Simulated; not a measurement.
Reactions of `Br[SiH]1CO1`.

Program: an electronic-structure code. Geometries: PBE0-D4/def2-TZVP. ΔE: electronic, gas phase. CCSD(T)/CBS adds triple-zeta CCSD(T) − MP2 to the extrapolated MP2 energy (def2 sets, frozen cores). This one scheme is used for every species, atoms too. Open shells (•) are unrestricted, without spin–orbit coupling. Spin–orbit coupling would lower the free atoms: a little for C, O, Si; clearly for Br. Elements past krypton have def2 core potentials. Bonds to Br, I are less sure, by a few kJ/mol each and by 10 to 20 or more in all where they break to atoms, as the def2 sets lack core-valence functions. Scalar relativity is left out up to krypton. Each species was taken in one conformer, which may not be the lowest.

Q: Order these by ΔE at CCSD(T)/CBS, lowest first. (An estimate is asked.)
A. `Br[SiH]1CO1` → `O=C[SiH2]Br`
B. `Br[SiH]1CO1` + `FC(I)[SiH2]Cl` → `Cl[SiH2][SiH]1CO1` + `FC(Br)I`
C. `Br[SiH]1CO1` + `[AlH2][Cl]` → `[Cl][AlH][SiH]1CO1` + HBr
D. `Br[SiH]1CO1` + HCl → `Cl[SiH]1CO1` + HBr
E. `Br[SiH]1CO1` → Br• + C• + 3 H• + O• + Si•
F. `Br[SiH]1CO1` + `FC(F)(F)CI` → `I[SiH]1CO1` + `FC(F)(F)CBr`
G. `Br[SiH]1CO1` → `CO[Si]Br`

A: G (-0.67 eV), D (-0.02 eV), F (+0.23 eV), A (+0.38 eV), C (+0.95 eV), B (+1.63 eV), E (+25.68 eV).

Largest T1 diagnostic: 0.015, for `[Cl][AlH][SiH]1CO1`.

Wall-clock times of runs on species here (2 to 10 atoms): PBE0-D4/def2-TZVP relaxation (14 runs), 0.65 to 59 s each; PBE0-D4/def2-TZVP vibrational analysis (13 runs), 1.5 s to 3 min each. They ran on 2 to 4 threads of various AMD EPYC, Arm Neoverse and Intel Xeon processors (where recorded). Some hosts were shared with other jobs. The program was a development build.
